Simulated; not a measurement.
Intended: C4H8, charge +1, doublet, geometry from GFN2-xTB (a state made from the parent by changing its charge; the spin is typed, not shown lowest), HF/6-31G.

Here is a job for the program.
Input:
```yaml
crystal:
  periodic: [false, false, false]
  atoms:
    - {symbol: C, position_ang: [-1.13674550, -0.86428819, 0.11818225]}
    - {symbol: C, position_ang: [-0.00836207, 0.06010646, 0.00664841]}
    - {symbol: C, position_ang: [1.33979571, -0.44310922, -0.25468366]}
    - {symbol: C, position_ang: [-0.21988461, 1.42244201, 0.14911790]}
    - {symbol: H, position_ang: [-1.33976952, -1.03755099, 1.18613332]}
    - {symbol: H, position_ang: [-0.93335336, -1.83665012, -0.32609883]}
    - {symbol: H, position_ang: [-2.06528762, -0.43738538, -0.26677657]}
    - {symbol: H, position_ang: [1.46197013, -1.48787502, 0.02643543]}
    - {symbol: H, position_ang: [2.11532033, 0.18319205, 0.18937314]}
    - {symbol: H, position_ang: [1.52473313, -0.39064113, -1.33885260]}
    - {symbol: H, position_ang: [0.56402530, 2.13969003, -0.04692704]}
    - {symbol: H, position_ang: [-1.17645948, 1.81631407, 0.46112372]}
basis:
  gaussian:
    orbitals: 6-31G
hamiltonian:
  xc: hf
total_charge: 1
```

The log (banner, timings and long lists left out):

```
Functional definition: HF
764 factors; integrals over basis functions are off by at most 2.5e-4 eV
mean field evaluation 1: about -4235.5869 eV, gradient 3.1e1 eV
mean field evaluation 2: about -4235.5854 eV, gradient 3.1e1 eV
mean field evaluation 4: about -4238.5172 eV, gradient 2.5e0 eV
mean field evaluation 8: about -4238.5611 eV, gradient 4.4e-4 eV
mean field -4238.56070404 eV, -155.7642328738 hartree, gradient 1.7e-5 eV, S^2 0.750000; 0 other end points of the search recorded, 0 dependent functions left out
reference -4238.56070404 eV, -155.7642328738 hartree; 16, 15 occupied and 36, 37 virtual orbitals, 764 factors
Total energy: -4238.56070404 eV, -155.7642328738 hartree
```

What went wrong, and how is it mended?

The magnetization block was left out for an open shell. The run ends without an error, but with the result of another method (restricted open-shell): -155.76423 Eh against -155.76601 Eh for the correct input (1.12 kcal/mol). Signs: <S^2> 0.75 in place of 0.76. Mend: spin_polarized with the unpaired electrons.
```diff
 total_charge: 1
+magnetization: {spin_polarized: true, initial_magnetization: 1}
```
